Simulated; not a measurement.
`C[O][SnH]([Cl])[S]C` → `C[S][Sn][Cl]` + CH₃OH  (stannylene formation by 1,1-elimination)

Isolated molecules relaxed with PBE0-D4/def2-TZVP; ΔE leaves out vibrations. CCSD(T)/CBS adds triple-zeta CCSD(T) − MP2 to the extrapolated MP2 energy (def2 sets, frozen cores). This one scheme is used for every species. DFT in def2-TZVPP. B3LYP here is the variant with VWN-RPA as its local correlation; programs differ in this. def2 core potentials past Kr. For Sn outer-core shells are correlated without core-valence functions, which leaves a few kJ/mol of doubt a bond. One conformer a species, not always the lowest.

Problem. Is it downhill or uphill in electronic energy at CCSD(T)/CBS, and by how much? (An estimate is asked.)

Solution. The calculation gave: Downhill: ΔE = -0.06 eV.

Problem. What do these levels give: PBE-D4, B3LYP-D4, B2PLYP, PBE, r2SCAN, PBE0, B3LYP, HF/def2-TZVPP, MP2/def2-TZVPP, HF/def2-QZVPP, SCS-MP2/def2-QZVPP, CCSD/CBS(def2)? (An estimate is asked.)

Solution. The calculation gave: PBE-D4 -0.32, B3LYP-D4 -0.35, B2PLYP -0.32, PBE -0.42, r2SCAN -0.17, PBE0 -0.28, B3LYP -0.52, HF/def2-TZVPP -0.20, MP2/def2-TZVPP -0.10, HF/def2-QZVPP -0.19, SCS-MP2/def2-QZVPP -0.12, CCSD/CBS(def2) -0.09 eV.

Largest T1 diagnostic among the species: 0.015.

In def2-TZVPP, CCSD(T) changes the Hartree–Fock value by +0.14 eV (the triples alone add +0.03 eV) and MP2 changes it by +0.11 eV. From PBE to PBE0 (25 % exact exchange), in def2-TZVPP and without D4, ΔE moves by +0.14 eV.

Wall times of runs on species here (6 to 13 atoms): PBE0-D4/def2-TZVPP single point (3 runs), 1.2 to 7.5 s each on 2 threads, plus one NVIDIA H100 GPU for one of the runs; CCSD(T)/def2-QZVPP single point (2 runs), 12 to 87 s each on 2 threads, plus one NVIDIA H100 GPU for one of the runs. The processor was AMD EPYC 7R13 (where recorded). Some hosts and some GPUs were shared with other jobs. The program was a development build.
